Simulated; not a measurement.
Program: an electronic-structure code. Geometries: PBE0-D4/def2-TZVP. ΔE: electronic, gas phase. CCSD(T)/CBS is the MP2 limit (def2-TZVPP, def2-QZVPP) plus CCSD(T) − MP2 in def2-TZVPP, frozen cores. This one scheme is used for every species. DFT in def2-TZVPP. B3LYP here is the variant with VWN-RPA as its local correlation; programs differ in this. One conformer a species, not always the lowest.

Consider the ligand exchange at the Si–S bond: `OC(S)S[SiH3]` + `C#CN` → `C#CN[SiH3]` + `OC(S)S`.

```
         level  ΔE (kJ/mol)
      B3LYP-D4          7.7
       ωB97X-V          9.0
          PBE0         13.6
         B3LYP          4.0
 HF/def2-QZVPP         -4.1
  HF/CBS(def2)         -4.3
 MP2/CBS(def2)         10.3
CCSD/CBS(def2)          6.5
```

(1) What does CCSD(T)/CBS give? (Estimate.)

Largest T1 diagnostic among the species: 0.012.

## Answers

(1) The program gave: +9.0 kJ/mol. The listed levels differ from it by -1.3, 0.0, 4.6, -5.0, -13.1, -13.3, 1.3, -2.5 kJ/mol.

In def2-TZVPP, CCSD(T) changes the Hartree–Fock value by +9.7 kJ/mol (the triples alone add +2.5 kJ/mol) and MP2 changes it by +11.0 kJ/mol. The D4 term adds +3.7 kJ/mol with B3LYP and +2.2 kJ/mol with PBE0; it sums over pairs of atoms, weighted by their polarisabilities, and B3LYP, whose exchange is more repulsive, gets the larger term.

CCSD(T)/CBS has its own doubt, a few kJ/mol and more with outer-core shells, so smaller differences from it don't rank the levels.

Wall-clock times of runs on species here (6 to 11 atoms): PBE0-D4/def2-TZVPP single point (4 runs), 0.6 to 3.5 s each on 2 to 4 threads; CCSD(T)/def2-QZVPP single point, 2.9 min on 2 threads. They ran on AMD EPYC 7B13 or Arm Neoverse V2 (where recorded). Some hosts were shared, so the times are rough. The program was a development build.
